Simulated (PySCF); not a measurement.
Input for PySCF:
```python
from pyscf import gto, scf, dft

mol = gto.M(
    atom='''
N     1.68299622   -0.28125509   -0.14020263
Si    0.02781297    0.04450999   -0.00501900
F    -0.81953864   -0.94753077   -0.91308456
F    -0.32346448    1.47958751   -0.38037303
F    -0.68481721   -0.14722611    1.47393788
H     2.02480521   -1.20954317   -0.12781993
H     2.34261000    0.37143647    0.19776096
''',
    basis='sto-3g',
    verbose=4,
)

mf = dft.RKS(mol)
mf.xc = 'pbe'
mf.kernel()
g = mf.nuc_grad_method()
grad = g.kernel()
```

**Question.** What does this run give for the total energy, number of basis functions, HOMO energy, dipole moment, Mulliken (on the basis functions themselves) charges in atom order?

**Answer.** 
| Quantity | Result |
|---|---|
| total energy | -636.066384 Ha |
| number of basis functions | 31 |
| HOMO energy | -2.26 eV |
| dipole moment | 1.65 D |
| Mulliken (on the basis functions themselves) charges in atom order | N1 -0.62, Si2 1.00, F3 -0.24, F4 -0.25, F5 -0.24, H6 0.18, H7 0.18 |
